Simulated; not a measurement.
Reaction (cleavage of the B–Si bond): `NB[SiH2][SiH3]` + `CCN` → `CCNBN` + disilane

Gas-phase electronic energies from the program, PBE0-D4/def2-TZVP geometries. CCSD(T)/CBS adds triple-zeta CCSD(T) − MP2 to the extrapolated MP2 energy (def2 sets, frozen cores). DFT in def2-TZVPP. B3LYP here is the variant with VWN-RPA as its local correlation; programs differ in this. Each species was taken in one conformer, which may not be the lowest.

```
             level  ΔE (kcal/mol)  difference from CCSD(T)/CBS
          B3LYP-D4          -26.3                         -0.9
           ωB97M-V          -26.5                         -1.1
            B2PLYP          -26.7                         -1.3
               PBE          -23.3                          2.1
             B3LYP          -26.5                         -1.1
    MP2/def2-TZVPP          -26.7                         -1.3
SCS-MP2/def2-TZVPP          -26.8                         -1.4
CCSD(T)/def2-TZVPP          -25.4                          0.0
     MP2/CBS(def2)          -26.7                         -1.3
    CCSD/CBS(def2)          -26.0                         -0.6
       CCSD(T)/CBS          -25.4                            0
```

Largest T1 diagnostic among the species: 0.014.

In def2-TZVPP, CCSD(T) changes the Hartree–Fock value by +3.9 kcal/mol (the triples alone add +0.6 kcal/mol) and MP2 changes it by +2.6 kcal/mol. From PBE to PBE0 (25 % exact exchange), in def2-TZVPP and without D4, ΔE moves by −1.2 kcal/mol.

CCSD(T)/CBS has its own doubt, a few kJ/mol and more with outer-core shells, so smaller differences from it don't rank the levels.

Wall-clock times of runs on species here (8 to 14 atoms): PBE0-D4/def2-TZVPP single point (4 runs), 1.2 to 2.3 s each on 2 to 4 threads; B97M-V/def2-TZVPP single point (2 runs), 3.3 to 4.1 s each on 2 threads; PBE0-D4/def2-TZVP relaxation (4 runs), 6 to 24 s each on 2 to 4 threads; CCSD(T)/def2-TZVPP single point (4 runs), 6.5 s to 3.3 min each on 2 to 4 threads. They ran on Arm Neoverse V2 or Intel Xeon Platinum 8488C (where recorded). Some hosts were shared, so the times are rough. The program was a development build.
